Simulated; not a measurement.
The structure below was handed to an optimiser as a first guess. [Si(Me)2]+ (intended: bonds 6 C–H, 2 C–Si), flat 2D drawing taken as the geometry.

```xyz
9

Si     0.0001    -0.9776     0.0000
C      1.6697    -0.0137     0.0000
H      2.6132     0.5310     0.0000
H      2.2153    -0.9588     0.0000
H      1.1250     0.9297     0.0000
C     -1.6694    -0.0137     0.0000
H     -2.6142     0.5318     0.0000
H     -2.2148    -0.9584     0.0000
H     -1.1248     0.9296     0.0000
```
Charge +1, spin multiplicity 2.

Level of theory: PBE0/def2-TZVP, unrestricted as run.

After 49 energy evaluations the energy has fallen by 6.39 eV and the intended bonds are there. The end point (C2): minimum.

Final geometry:
```xyz
9

Si     0.0063    -0.9378    -0.0093
C      1.5953    -0.0249    -0.0249
H      1.7149     0.3851    -1.0394
H      2.4542    -0.6569     0.2024
H      1.5349     0.8163     0.6765
C     -1.5953    -0.0476     0.0255
H     -1.5515     0.7957    -0.6750
H     -2.4478    -0.6897    -0.1972
H     -1.7107     0.3597     1.0413
```

At the end point <S²> = 0.75. The run left the plane of its flat start without a push: numerical noise or an electronic solution of lower symmetry broke it. Bonds are judged by distance (1.2 times the sum of covalent radii, 1.32 for bridging hydrogen, 1.5 where pieces are held stiffly; atoms across a flat four-ring of two O, N, S or halogen bridges, and doubly bridged s-block atoms, are not joined).
